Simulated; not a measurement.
The numbers below are computed, except where a source is named.
Fm+, 99 electrons, occupied as [Rn] 5f12 7s1.

Code: a radial shooting solver on a logarithmic mesh with Libxc functionals. Model: non-relativistic Kohn-Sham, TPSS, spin-polarised, spherical densities, point nucleus; open shells are filled with parallel spins first (spin-orbit coupling, left out, can overturn this in heavy ions); meta-GGA in the generalised Kohn-Sham scheme; relativity is left out, which matters for an element this heavy.

Energy parts (hartree):
| part | energy |
|---|---|
| total | -31286.7441 |
| kinetic | 31280.9574 |
| electron-nucleus | -74234.8567 |
| Hartree | 12166.1753 |
| exchange-correlation | -499.0202 |

Orbitals (lengths in bohr, moments of r in powers of bohr; <r^-3> diverges for s and p1/2; r(90%) holds 90 % of the orbital's charge):
| orbital | occ. | eigenvalue (hartree) | <r^2> | <r^-3> | r(90%) | <r> |
|---|---|---|---|---|---|---|
| 1s up | 1 | -4392.033 | 0.0003049 | - | 0.0268 | 0.01511 |
| 1s down | 1 | -4392.032 | 0.0003049 | - | 0.0268 | 0.01511 |
| 2s up | 1 | -774.6181 | 0.004653 | - | 0.0964 | 0.06304 |
| 2s down | 1 | -774.6174 | 0.004653 | - | 0.0964 | 0.06304 |
| 2p up | 3 | -751.4194 | 0.003410 | 36500 | 0.0855 | 0.05311 |
| 2p down | 3 | -751.4189 | 0.003410 | 36500 | 0.0855 | 0.05311 |
| 3s up | 1 | -200.5609 | 0.02767 | - | 0.227 | 0.1559 |
| 3s down | 1 | -200.5464 | 0.02767 | - | 0.227 | 0.1559 |
| 3p up | 3 | -189.0295 | 0.02515 | 8413 | 0.219 | 0.1476 |
| 3p down | 3 | -189.0163 | 0.02515 | 8414 | 0.219 | 0.1476 |
| 3d up | 5 | -167.5585 | 0.01888 | 1546 | 0.196 | 0.1274 |
| 3d down | 5 | -167.5487 | 0.01887 | 1546 | 0.196 | 0.1274 |
| 4s up | 1 | -52.80765 | 0.1206 | - | 0.465 | 0.3276 |
| 4s down | 1 | -52.80396 | 0.1206 | - | 0.465 | 0.3276 |
| 4p up | 3 | -47.31761 | 0.1200 | 2265 | 0.467 | 0.3257 |
| 4p down | 3 | -47.31309 | 0.1200 | 2265 | 0.467 | 0.3257 |
| 4d up | 5 | -37.06562 | 0.1167 | 386.6 | 0.469 | 0.3191 |
| 4d down | 5 | -37.05902 | 0.1166 | 386.6 | 0.469 | 0.3190 |
| 4f up | 7 | -22.75503 | 0.1044 | 104.4 | 0.459 | 0.3004 |
| 4f down | 7 | -22.74318 | 0.1044 | 104.3 | 0.459 | 0.3004 |
| 5s up | 1 | -11.62968 | 0.4900 | - | 0.932 | 0.6627 |
| 5s down | 1 | -11.58593 | 0.4894 | - | 0.931 | 0.6623 |
| 5p up | 3 | -9.39381 | 0.5273 | 572.7 | 0.972 | 0.6859 |
| 5p down | 3 | -9.34787 | 0.5267 | 573.9 | 0.972 | 0.6855 |
| 5d up | 5 | -5.42711 | 0.6342 | 83.53 | 1.08 | 0.7478 |
| 5d down | 5 | -5.37717 | 0.6338 | 83.73 | 1.08 | 0.7474 |
| 6s up | 1 | -1.68144 | 2.584 | - | 2.17 | 1.520 |
| 6s down | 1 | -1.65191 | 2.605 | - | 2.18 | 1.527 |
| 6p up | 3 | -1.07922 | 3.338 | 79.36 | 2.50 | 1.720 |
| 6p down | 3 | -1.05500 | 3.361 | 77.89 | 2.50 | 1.727 |
| 5f up | 7 | -0.75278 | 1.261 | 12.85 | 1.61 | 1.020 |
| 5f down | 5 | -0.70374 | 1.282 | 12.76 | 1.63 | 1.027 |
| 7s up | 1 | -0.29551 | 19.60 | - | 6.01 | 4.191 |

The highest occupied level is 7s up at -8.041 eV. Summed over all electrons, <r^2> = 74.61 bohr^2, which gives a Langevin (diamagnetic) susceptibility term of -59.1 x 10^-6 cm^3/mol. The electron density at the nucleus is 7.239e+05 e/bohr^3. Spin moment in Bohr magnetons: 3. For comparison, the ionisation energy in NIST's Atomic Spectra Database is 12.4 eV (semi-empirical). In exact Kohn-Sham theory the highest level is minus the ionisation energy, but local and semilocal functionals leave it too shallow, through self-interaction and a potential that decays too fast; potentials with the right tail come closer. The spin density at the nucleus is 10.78 e/bohr^3 (1s 0.03, 2s -0.12, 3s -0.54, 4s 0.10, 5s -1.19, 6s 1.79, 7s 10.71). Virial ratio -V/T = 2.00018. The density falls to 0.001 e/bohr^3 at r = 4.64 bohr.

Timing: the calculation behind this took 0.28 s of wall time on one thread (processor not recorded).
